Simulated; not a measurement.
## Nudged elastic band run: CH6ClNSi

Input:

```yaml
crystal:
  periodic: [false, false, false]
  atoms:
    - { symbol: Si, position_ang: [-0.460542, -0.259132, -0.380099] }
    - { symbol: C, position_ang: [1.342588, 0.249859, -0.400064] }
    - { symbol: "N", position_ang: [-1.239438, 0.451477, 0.995464] }
    - { symbol: H, position_ang: [-0.810324, 0.321835, 1.916286] }
    - { symbol: H, position_ang: [-1.22724, 0.180764, -1.590376] }
    - { symbol: Cl, position_ang: [-0.505041, -2.37148, -0.411197] }
    - { symbol: H, position_ang: [1.432405, 1.354218, -0.445312] }
    - { symbol: H, position_ang: [1.864888, -0.187069, -1.274127] }
    - { symbol: H, position_ang: [1.859119, -0.108837, 0.513819] }
    - { symbol: H, position_ang: [-2.256514, 0.368366, 1.075703] }
basis:
  gaussian: { orbitals: def2-SVP }
hamiltonian:
  xc: pbe
  dispersion: d4
neb:
  order_check: false
  images: 9
  f_tol: 0.03
  max_iterations: 60
  final_atoms:
    - { symbol: Si, position_ang: [-1.54466301, -0.42976039, -0.50440587] }
    - { symbol: C, position_ang: [1.69258956, 0.50052982, 0.13897393] }
    - { symbol: "N", position_ang: [-2.27732809, 0.22833936, 0.77020617] }
    - { symbol: H, position_ang: [0.86067857, 0.84608257, 0.78201257] }
    - { symbol: H, position_ang: [-1.25411056, 0.4083584, -1.69594172] }
    - { symbol: Cl, position_ang: [-0.90336012, -2.37259954, -0.87356481] }
    - { symbol: H, position_ang: [1.8233871, 1.20366743, -0.70450818] }
    - { symbol: H, position_ang: [1.4773946, -0.51248734, -0.25242589] }
    - { symbol: H, position_ang: [2.62239478, 0.46091736, 0.73662642] }
    - { symbol: H, position_ang: [-2.49708183, -0.33304667, 1.60312438] }
  initial_path:
    images:
      - { positions_ang: [[-0.460542, -0.259132, -0.380099], [1.342588, 0.249859, -0.400064], [-1.239438, 0.451477, 0.995464], [-0.810324, 0.321835, 1.916286], [-1.22724, 0.180764, -1.590376], [-0.505041, -2.37148, -0.411197], [1.432405, 1.354218, -0.445312], [1.864888, -0.187069, -1.274127], [1.859119, -0.108837, 0.513819], [-2.256514, 0.368366, 1.075703]] }
      - { positions_ang: [[-0.53511449, -0.28393766, -0.40181651], [1.30567002, 0.27210794, -0.32599263], [-1.22750897, 0.40508725, 0.99896458], [-0.62392044, 0.36446922, 1.71194646], [-1.2056709, 0.16827361, -1.63788163], [-0.56108501, -2.37724939, -0.48592441], [1.40561068, 1.35182058, -0.45055187], [1.81676295, -0.22141184, -1.1585961], [1.84093647, -0.02978995, 0.58573646], [-2.21577931, 0.35063123, 1.16421266]] }
      - { positions_ang: [[-0.60968698, -0.30874331, -0.42353403], [1.26875203, 0.29435689, -0.25192126], [-1.21557995, 0.35869749, 1.00246516], [-0.43751687, 0.40710343, 1.50760692], [-1.1841018, 0.15578321, -1.68538727], [-0.61712902, -2.38301877, -0.56065182], [1.37881637, 1.34942317, -0.45579174], [1.7686379, -0.25575467, -1.04306521], [1.82275395, 0.04925711, 0.65765392], [-2.17504462, 0.33289645, 1.25272233]] }
      - { positions_ang: [[-0.68425948, -0.33354897, -0.44525154], [1.23183405, 0.31660583, -0.17784989], [-1.20365092, 0.31230774, 1.00596574], [-0.25111331, 0.44973765, 1.30326738], [-1.1625327, 0.14329282, -1.7328929], [-0.67317302, -2.38878816, -0.63537923], [1.35202205, 1.34702575, -0.46103161], [1.72051285, -0.29009751, -0.92753431], [1.80457142, 0.12830416, 0.72957138], [-2.13430993, 0.31516168, 1.34123199]] }
      - { positions_ang: [[-0.75883197, -0.35835462, -0.46696906], [1.19491606, 0.33885478, -0.10377852], [-1.1917219, 0.26591799, 1.00946632], [-0.06470974, 0.49237187, 1.09892784], [-1.1409636, 0.13080243, -1.78039854], [-0.72921703, -2.39455754, -0.71010665], [1.32522773, 1.34462833, -0.46627148], [1.6723878, -0.32444035, -0.81200341], [1.7863889, 0.20735122, 0.80148884], [-2.09357524, 0.2974269, 1.42974166]] }
      - { positions_ang: [[-0.83340446, -0.38316028, -0.48868657], [1.15799808, 0.36110372, -0.02970715], [-1.17979287, 0.21952824, 1.0129669], [0.12169382, 0.53500608, 0.8945883], [-1.1193945, 0.11831203, -1.82790417], [-0.78526104, -2.40032693, -0.78483406], [1.29843342, 1.34223091, -0.47151135], [1.62426274, -0.35878318, -0.69647252], [1.76820637, 0.28639827, 0.8734063], [-2.05284055, 0.27969213, 1.51825132]] }
      - { positions_ang: [[-0.97565617, -0.3924803, -0.49183043], [1.26491638, 0.38898894, 0.00402907], [-1.39929992, 0.22129046, 0.96441476], [0.26949077, 0.59722138, 0.87207315], [-1.14633772, 0.17632131, -1.80151168], [-0.80888086, -2.39478145, -0.80258021], [1.40342415, 1.31451822, -0.51811072], [1.59488911, -0.38952401, -0.60766319], [1.93904405, 0.32130209, 0.84605032], [-2.14168881, 0.15714437, 1.53522593]] }
      - { positions_ang: [[-1.11790788, -0.40180033, -0.49497429], [1.37183467, 0.41687416, 0.03776528], [-1.61880696, 0.22305269, 0.91586261], [0.41728772, 0.65943668, 0.84955801], [-1.17328093, 0.23433058, -1.77511919], [-0.83250067, -2.38923597, -0.82032636], [1.50841489, 1.28680552, -0.56471008], [1.56551548, -0.42026484, -0.51885386], [2.10988174, 0.35620591, 0.81869435], [-2.23053706, 0.03459661, 1.55220055]] }
      - { positions_ang: [[-1.26015959, -0.41112035, -0.49811815], [1.47875297, 0.44475938, 0.0715015], [-1.838314, 0.22481491, 0.86731046], [0.56508467, 0.72165197, 0.82704286], [-1.20022414, 0.29233985, -1.7487267], [-0.85612049, -2.38369049, -0.83807251], [1.61340563, 1.25909282, -0.61130945], [1.53614185, -0.45100568, -0.43004454], [2.28071942, 0.39110972, 0.79133837], [-2.31938532, -0.08795115, 1.56917516]] }
      - { positions_ang: [[-1.4024113, -0.42044037, -0.50126201], [1.58567126, 0.4726446, 0.10523771], [-2.05782105, 0.22657714, 0.81875832], [0.71288162, 0.78386727, 0.80452771], [-1.22716735, 0.35034912, -1.72233421], [-0.8797403, -2.37814502, -0.85581866], [1.71839637, 1.23138013, -0.65790881], [1.50676822, -0.48174651, -0.34123521], [2.4515571, 0.42601354, 0.76398239], [-2.40823357, -0.21049891, 1.58614977]] }
      - { positions_ang: [[-1.54466301, -0.42976039, -0.50440587], [1.69258956, 0.50052982, 0.13897393], [-2.27732809, 0.22833936, 0.77020617], [0.86067857, 0.84608257, 0.78201257], [-1.25411056, 0.4083584, -1.69594172], [-0.90336012, -2.37259954, -0.87356481], [1.8233871, 1.20366743, -0.70450818], [1.4773946, -0.51248734, -0.25242589], [2.62239478, 0.46091736, 0.73662642], [-2.49708183, -0.33304667, 1.60312438]] }
```

Launched with:

```bash
$ dft run input.yaml --threads 2 --pin off --max-ram 3072MiB --backend cpu --events-out ev --progress --plain --runs-dir out
```

Output, in part (warnings, iteration lines, the closing report on the highest movable image, with atoms numbered from 0):

```
NEB end point (image 0): max|allowed force component| = 1.883e-2 eV/Å (the criterion of neb.relax_end_points is 1.000e-2)
NEB end point (image 10): max|allowed force component| = 2.382e-2 eV/Å (the criterion of neb.relax_end_points is 1.000e-2)
NEB iter   1: max|band force component| = 6.725e0 eV/Å  barrier→ = 4.0893 eV  barrier← = 1.9424 eV  Δτ_max = 0.2000 Å  (301 SCF iters)
NEB iter   2: max|band force component| = 1.837e0 eV/Å  barrier→ = 3.2535 eV  barrier← = 1.1066 eV  Δτ_max = 0.1964 Å  (278 SCF iters)
NEB iter   3: max|band force component| = 1.048e0 eV/Å  barrier→ = 3.4474 eV  barrier← = 1.3005 eV  Δτ_max = 0.1093 Å  (262 SCF iters)
NEB iter   4: max|band force component| = 8.293e-1 eV/Å  barrier→ = 3.2988 eV  barrier← = 1.1518 eV  Δτ_max = 0.0819 Å  (255 SCF iters)
NEB iter   5: max|band force component| = 6.934e-1 eV/Å  barrier→ = 3.2395 eV  barrier← = 1.0925 eV  CI = image 5  Δτ_max = 0.1079 Å  (260 SCF iters)
NEB iter   6: max|band force component| = 3.872e-1 eV/Å  barrier→ = 3.3131 eV  barrier← = 1.1662 eV  CI = image 5  Δτ_max = 0.0353 Å  (260 SCF iters)
NEB iter   7: max|band force component| = 1.819e-1 eV/Å  barrier→ = 3.3082 eV  barrier← = 1.1612 eV  CI = image 5  Δτ_max = 0.0374 Å  (246 SCF iters)
NEB iter   8: max|band force component| = 1.074e-1 eV/Å  barrier→ = 3.3033 eV  barrier← = 1.1563 eV  CI = image 5  Δτ_max = 0.0414 Å  (261 SCF iters)
NEB iter   9: max|band force component| = 8.094e-2 eV/Å  barrier→ = 3.3009 eV  barrier← = 1.1540 eV  CI = image 5  Δτ_max = 0.0357 Å  (259 SCF iters)
NEB iter  10: max|band force component| = 6.878e-2 eV/Å  barrier→ = 3.2997 eV  barrier← = 1.1527 eV  CI = image 5  Δτ_max = 0.0522 Å  (257 SCF iters)
NEB iter  11: max|band force component| = 4.563e-2 eV/Å  barrier→ = 3.2980 eV  barrier← = 1.1511 eV  CI = image 5  Δτ_max = 0.0414 Å  (259 SCF iters)
NEB iter  12: max|band force component| = 6.697e-2 eV/Å  barrier→ = 3.2975 eV  barrier← = 1.1505 eV  CI = image 5  Δτ_max = 0.0207 Å  (259 SCF iters)
NEB iter  13: max|band force component| = 3.626e-2 eV/Å  barrier→ = 3.2974 eV  barrier← = 1.1504 eV  CI = image 5  Δτ_max = 0.0107 Å  (256 SCF iters)
NEB iter  14: max|band force component| = 2.331e-2 eV/Å  barrier→ = 3.2973 eV  barrier← = 1.1504 eV  CI = image 5  Δτ_max = 0.0000 Å  (462 SCF iters)
Total energy: -23003.43872780 eV, -845.3607809558 hartree
Atom 0 at    -0.832307    -0.351023    -0.386311 Å, force     0.008771     0.006779     0.010333 eV/Å
Atom 1 at     1.164422     0.382365    -0.036833 Å, force    -0.004395     0.002974     0.003400 eV/Å
Atom 2 at    -1.279048     0.197180     1.098291 Å, force    -0.007900    -0.008093    -0.010053 eV/Å
Atom 3 at     0.164018     0.554134     0.746935 Å, force     0.001487     0.001286    -0.002015 eV/Å
Atom 4 at    -0.981497     0.301366    -1.733914 Å, force    -0.000592    -0.001311     0.000114 eV/Å
Atom 5 at    -0.703017    -2.391423    -0.879964 Å, force     0.000078    -0.000847    -0.001217 eV/Å
Atom 6 at     1.342691     1.255706    -0.689440 Å, force     0.000616    -0.000847    -0.000225 eV/Å
Atom 7 at     1.488131    -0.551773    -0.544979 Å, force     0.000000    -0.001329    -0.001312 eV/Å
Atom 8 at     1.823795     0.427637     0.858418 Å, force    -0.001092    -0.002277    -0.002667 eV/Å
Atom 9 at    -2.187286     0.175831     1.567895 Å, force     0.003026     0.003664     0.003641 eV/Å
Dipole moment:     0.278183     0.233302    -0.094967 e Å
```

The forces met the threshold. Neighbouring images differ by up to 1.5 eV, so the band resolves the path poorly. A vibrational analysis at the climbing image gives one clearly imaginary mode, 1017i cm⁻¹: a first-order saddle point. The orbitals stay closed-shell, which can raise the energy where a bond breaks towards radicals; this wasn't checked here.

Final band (atoms are numbered from 1 in the order of the input):

```csv
image,path coordinate (Å),energy (kJ/mol),Si1–C2 (Å),N3–H4 (Å),C2–H4 (Å)
0,0.00,0.0,1.87,1.02,3.16
1,0.55,1.7,1.88,1.02,3.04
2,1.10,9.6,1.88,1.02,2.79
3,1.65,43.2,1.89,1.02,2.34
4,2.21,175.4,1.97,1.10,1.80
5,2.76,318.1,2.16,1.53,1.28
6,3.20,283.5,2.47,1.87,1.13
7,3.64,239.0,2.73,2.19,1.11
8,4.08,215.0,3.00,2.54,1.11
9,4.53,208.3,3.25,2.86,1.11
10,4.97,207.1,3.43,3.20,1.11
```

The run took 67 s on 2 threads of AMD EPYC 9R45 96-Core Processor (Zen 5), on a shared host, peak memory 0.16 GiB.
